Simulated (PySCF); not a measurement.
**Spinor energies of Lr⁷³⁺ (lawrencium, charge +73)**

Start: [Ar] 3d10 4s2. Calculated with PySCF 2.14 in an even-tempered Gaussian basis (17 s from 6.7 bohr⁻², ratio 2.6; 16 p from 8.7 bohr⁻², ratio 2.6; 10 d from 8.7 bohr⁻², ratio 2.6; 6 f from 9 bohr⁻², ratio 2.8): generalised Hartree-Fock with the X2C-1e Hamiltonian and a Gaussian nucleus; spin-orbit coupling (SO) screened by Boettger's factors.

```json
{"spinor shell": "1s1/2", "electrons": "2", "ε, screened SO (eV)": "-159045.0", "weight of nominal j (screened SO)": "1.000", "rms radius, screened SO (bohr)": "0.0127"}
{"spinor shell": "2s1/2", "electrons": "2", "ε, screened SO (eV)": "-35323.6", "weight of nominal j (screened SO)": "1.000", "rms radius, screened SO (bohr)": "0.0515"}
{"spinor shell": "2p1/2", "electrons": "2", "ε, screened SO (eV)": "-34367.6", "weight of nominal j (screened SO)": "1.000", "rms radius, screened SO (bohr)": "0.0426"}
{"spinor shell": "3s1/2", "electrons": "2", "ε, screened SO (eV)": "-12765.9", "weight of nominal j (screened SO)": "1.000", "rms radius, screened SO (bohr)": "0.130"}
{"spinor shell": "3p1/2", "electrons": "2", "ε, screened SO (eV)": "-12340.6", "weight of nominal j (screened SO)": "1.000", "rms radius, screened SO (bohr)": "0.123"}
{"spinor shell": "3p3/2", "electrons": "4", "ε, screened SO (eV)": "-10628.1", "weight of nominal j (screened SO)": "1.000", "rms radius, screened SO (bohr)": "0.142"}
{"spinor shell": "3d3/2", "electrons": "4", "ε, screened SO (eV)": "-10019.4", "weight of nominal j (screened SO)": "1.000", "rms radius, screened SO (bohr)": "0.122"}
{"spinor shell": "3d5/2", "electrons": "6", "ε, screened SO (eV)": "-9692.1", "weight of nominal j (screened SO)": "1.000", "rms radius, screened SO (bohr)": "0.127"}
{"spinor shell": "4s1/2", "electrons": "2", "ε, screened SO (eV)": "-6283.7", "weight of nominal j (screened SO)": "1.000", "rms radius, screened SO (bohr)": "0.259"}
```

Question: Where does 2p3/2 lie, and what is the 2p spin-orbit splitting (screened SO)?

Answer: At -27516.7 eV, 6850.9 eV above 2p1/2.

| quantity | screened SO |
| --- | --- |
| E (hartree) | -32543.04616 |
| M_J | 0 |
| ⟨J²⟩ | 0.000 |
| ⟨L²⟩ | 0.299 |
| ⟨S²⟩ | 0.299 |

Breit and QED terms are absent; they matter most for the inner s and p1/2 levels.

Densities and radii are taken from the X2C orbitals without a picture-change correction, which distorts them close to the nucleus.

Time and hardware: the PySCF run behind this took 20 s of wall time on one thread of Arm Neoverse V2. The host was shared with other jobs. Work shared with other runs, such as the integrals, isn't counted.
